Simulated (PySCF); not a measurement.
C5H6O2, SMILES CC(=O)[C@H]1C=CO1.

Coordinates come from a PBE0-D3(BJ)/def2-SVP optimisation. The structure was generated by enumeration; whether it is a known compound was not checked. The values are those of a single conformer.

Two levels are set side by side: TDA-PBE/def2-SVPD (PySCF) and TDA-M06-2X/def2-SVPD (PySCF). Vertical, same geometry. The lowest singlet is HOMO→LUMO 92 % with PBE and HOMO−1→LUMO 72 %, HOMO→LUMO 12 % with the other functional; states are paired by order. Differences are taken from unrounded values.

```json
[
 {"quantity": "lowest singlet excitation (eV)", "TDA-M06-2X": "4.21"},
 {"quantity": "lowest triplet excitation (TDA) (eV)", "TDA-M06-2X": "3.75"}
]
```

Question: What does TDA-PBE give, and how far is it from TDA-M06-2X? (The exact figures need the calculation; the answer reports its results.)

Answer: 
```csv
quantity,TDA-PBE,TDA-PBE minus TDA-M06-2X
lowest singlet excitation (eV),3.98,-0.24
lowest triplet excitation (TDA) (eV),3.52,-0.23
```

A lower first singlet is the usual sign of a functional without exact exchange. Differences between two approximate levels are no errors against the true value.

Rough cost on one machine, each run with all the roots and properties that it gave: TDA-M06-2X against TDA-PBE about 10 times.
